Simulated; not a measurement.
Ideal-gas functions of C$_{2}$H$_{2}$BrClSe, SMILES `ClC(=[Se])CBr` at 298.15 K and 1 bar, from a frequency run at PBE0-D4/def2-TZVP.

Molar mass 220.36 g/mol, point group C1 (symmetry number 1), electronic degeneracy 1, moments of inertia 204.611, 723.083, 884.461 u Å². Harmonic wavenumbers (cm⁻¹, unscaled): 46, 130, 270, 296, 451, 589, 657, 826, 979, 1153, 1197, 1243, 1452, 3111, 3205.

Use S(trans) = R[1.5 ln M + 2.5 ln T − 1.1517]; rotational temperatures θ = 24.2544 K / I; S(rot) = R[ln(√π/σ · √(T³/θAθBθC)) + 1.5]; for each mode x = 1.438777 ν̃/T, S = R[x/(eˣ − 1) − ln(1 − e⁻ˣ)] and H = RT x/(eˣ − 1); 1 cm⁻¹ = 0.0119627 kJ/mol; R = 8.31446 J/(mol·K).

Problem. By hand: the entropy, in J/(mol·K).

Solution. Translation 176.1. Rotation: θ = 0.1185, 0.0335, 0.0274 K, giving 126.2. Vibration, mode by mode: 20.85, 12.33, 6.68, 6.02, 3.32, 1.96, 1.51, 0.78, 0.43, 0.21, 0.18, 0.14, 0.06, 0.00, 0.00, in all 54.5. Electronic 0.0. Sum 356.8 J/(mol·K).

Problem. By hand: H − E and G − E in kJ/mol, counted from the electronic energy.

Solution. Zero-point energy ½ × 15605 × 0.0119627 = 93.3; thermal vibration 8.2; translation, rotation and pV give 4 RT = 9.9. H − E = 111.4 kJ/mol, and G − E = 111.4 − 298.15 × 356.8/1000 = 5.0 kJ/mol.

Vibration gives 15 % of the entropy, 33.2 J/(mol·K) of it from the modes under 150 cm⁻¹: soft modes count most, and the harmonic formula is weakest for them. The sum counts one conformer and one mirror image; others add a mixing term.

Wall-clock times of runs on this molecule (7 atoms): PBE0-D4/def2-TZVP relaxation, 20 s; PBE0-D4/def2-TZVP vibrational analysis, 78 s. They ran on one NVIDIA H100 GPU, with 2 threads of AMD EPYC 7R13. The hosts and some GPUs were shared, so the times are rough. The program was a development build.
